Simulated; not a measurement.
All-electron atom: the fermium ion Fm87+ in [Ne] 3s1.5 3p1.5 (fractional occupations, a model configuration).

Method: Dirac Kohn-Sham, PW91, spin-unpolarised, spherical densities, finite nucleus; open shells fill j = l - 1/2 first; Fermi nuclear charge, rms radius 5.89 fm (estimated from 0.836 A^(1/3) + 0.57 fm); computed with a radial shooting solver on a logarithmic mesh with Libxc functionals.

Energy parts (hartree):
| part | energy |
|---|---|
| total | -23800.6154 |
| kinetic | 33042.2428 |
| electron-nucleus | -58185.8211 |
| Hartree | 1580.9664 |
| exchange-correlation | -238.0035 |

Orbitals (lengths in bohr, moments of r in powers of bohr; r(90%) holds 90 % of the orbital's charge):
orbital  occ.  eigenvalue (hartree)  r(90%)
1s1/2       2             -5558.722  0.0224
2s1/2       2             -1327.163  0.0779
2p1/2       2             -1300.253  0.0668
2p3/2       4             -1080.076  0.0812
3s1/2     1.5             -536.8763   0.178
3p1/2     1.5             -527.1740   0.169
3p3/2       0             -466.2703   0.191

The highest occupied level is 3p1/2 at -14345.1 eV. Summed over all electrons, <r^2> = 0.06979 bohr^2, which gives a Langevin (diamagnetic) susceptibility term of -0.0553 x 10^-6 cm^3/mol. The electron density at the nucleus is 1.198e+07 e/bohr^3.

Time and hardware: the run behind this took 0.05 s (wall time) on one thread (processor not recorded).
